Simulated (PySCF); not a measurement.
H₆Cl₂Si₃, singlet, geometry from GFN2-xTB.

PySCF was given this input:
```python
from pyscf import gto, scf, solvent

mol = gto.M(
    atom='''
Si    1.735579    1.579932    0.104639
Si   -0.002584    0.017977    0.010572
Si   -2.016619    0.442989    1.120883
Cl    0.727956   -1.789083    0.686202
Cl   -0.432247   -0.339029   -1.975245
H     1.271060    2.854880   -0.447209
H     2.960597    1.214938   -0.610956
H     2.100254    1.811502    1.504398
H    -3.037173   -0.602429    1.013478
H    -2.603458    1.680874    0.602164
H    -1.747608    0.645573    2.546551
''',
    basis='6-31g',
    charge=0,
    spin=0,
    verbose=4,
)

mf = scf.RHF(mol)
mf = mf.PCM()
mf.with_solvent.method = 'IEF-PCM'
mf.with_solvent.eps = 78.3553
mf.kernel()
```

### Question
Give the Mulliken (on the basis functions themselves) charges in atom order at the level HF/6-31G, IEF-PCM(water) (PySCF).

### Answer
Si1 0.68, Si2 0.36, Si3 0.68, Cl4 -0.40, Cl5 -0.40, H6 -0.16, H7 -0.15, H8 -0.16, H9 -0.15, H10 -0.16, H11 -0.16

### Question
Give the dipole moment at the level HF/6-31G, IEF-PCM(water).

### Answer
4.52 D

### Question
Roughly what does it cost on one core?

### Answer
about 29 core-seconds (a rough figure).
